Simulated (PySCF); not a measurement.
BeF (SMILES [Be][F]), doublet, geometry from GFN2-xTB (such geometries of metal compounds can be far from the true shape) (the spin is typed, not shown lowest).

Here is a job for PySCF.
```python
from pyscf import gto, scf, dft

mol = gto.M(
    atom='''
Be   -0.00000000   -0.00000000   -0.96726424
F     0.00000000    0.00000000    0.42989522
''',
    basis='def2-svp',
    spin=1,
    verbose=4,
)

mf = dft.UKS(mol)
mf.xc = 'pbe0'
mf.kernel()
```

Q: What does this run give for the <S^2>, HOMO energy?

A: 
| Property | Value |
|---|---|
| <S^2> | 0.751 |
| HOMO energy | -6.49 eV |

These values belong to the state on which the SCF converged, which isn't shown to be the lowest.
